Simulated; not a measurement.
Compare A (`C[CH]1[CH2][GeH2]1`) with its isomer B (`C1[CH2][GeH2][CH2]1`).

Program: an electronic-structure code. Geometries: PBE0-D4/def2-TZVP. ΔE: electronic, gas phase. CBS: MP2 limit from def2 TZ/QZ plus the TZ coupled-cluster correction, frozen cores. DFT in def2-TZVPP. For Ge outer-core shells are correlated without core-valence functions, which leaves a few kJ/mol of doubt a bond. Scalar relativity is left out up to krypton.

Problem. Which isomer does CCSD(T)/CBS put lower? Give the gap. (An estimate is asked.)

Solution. Computed: B, by 12.8 kcal/mol.

Problem. Give E(B) − E(A) in kcal/mol with PBE0-D4, PBE-D4, CCSD(T)/def2-TZVPP, HF/def2-TZVPP, CCSD/def2-TZVPP, ωB97M-V, MP2/def2-TZVPP. (Estimate.)

Solution. Computed: PBE0-D4 -13.6, PBE-D4 -12.3, CCSD(T)/def2-TZVPP -13.9, HF/def2-TZVPP -16.1, CCSD/def2-TZVPP -14.4, ωB97M-V -14.1, MP2/def2-TZVPP -13.3. None reverses the order clearly.

Largest T1 diagnostic: 0.010.

In def2-TZVPP, CCSD(T) changes the Hartree–Fock value by +2.3 kcal/mol (the triples alone add +0.6 kcal/mol) and MP2 changes it by +2.8 kcal/mol. From PBE to PBE0 (25 % exact exchange), in def2-TZVPP and without D4, E(B) − E(A) moves by −1.4 kcal/mol.

Wall times of runs on species here (12 atoms): PBE-D4/def2-TZVPP single point (2 runs), 2.9 to 3.1 s each; CCSD(T)/def2-TZVPP single point (2 runs), 3.6 to 3.8 min each. They ran on 4 threads of Arm Neoverse V1. The hosts were shared with other jobs. The program was a development build.
